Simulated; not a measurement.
CH₅GeO (`[CH2][GeH2][OH]`) radical. The species carries charge 0 and has multiplicity 2.

```xyz
8

C     0.907    1.134    0.049
Ge   -0.293   -0.317    0.357
O    -0.625   -0.955   -1.275
H     1.319    1.735    0.851
H     1.210    1.392   -0.960
H    -1.617    0.137    1.015
H     0.332   -1.428    1.233
H    -1.232   -1.698   -1.270
```

List the harmonic frequencies (cm⁻¹, unscaled) at PBE0-D4/def2-TZVP. (Estimate.)

The calculation gave: 45, 168, 206, 456, 569, 644, 666, 673, 712, 821, 891, 935, 1372, 2100, 2117, 3155, 3266, 3907.

Is this a minimum?

Yes, all 18 modes are real.

Give the ideal-gas thermochemistry at 298.15 K and 1 bar (rigid rotor, harmonic oscillator; point group Cs, symmetry number 1).

Zero-point energy 135.8 kJ/mol; H(298) − E = 153.9 kJ/mol; entropy 326.5 J/(mol·K), of which translation 167.0, rotation 100.8, vibration 53.1, electronic 5.8; G(298) − E = 56.6 kJ/mol. Modes under 100 cm⁻¹ are hindered rotations or soft bends, so the harmonic entropy is rough.

And at 400, 500, 600, 800 and 1000 K?


| T (K) | H − E (kJ/mol) | S (J/mol/K) | G − E (kJ/mol) |
| --- | --- | --- | --- |
| 400 | 163.8 | 355.0 | 21.8 |
| 500 | 174.8 | 379.6 | -14.9 |
| 600 | 186.8 | 401.4 | -54.0 |
| 800 | 212.9 | 438.8 | -138.1 |
| 1000 | 241.1 | 470.2 | -229.1 |

Wall-clock times of runs on this molecule (8 atoms): PBE0-D4/def2-TZVP vibrational analysis, 69 s; PBE0-D4/def2-TZVP relaxation, 1.9 min. They ran on 4 threads of Arm Neoverse V1. The hosts were shared, so the times are rough. The program was a development build.
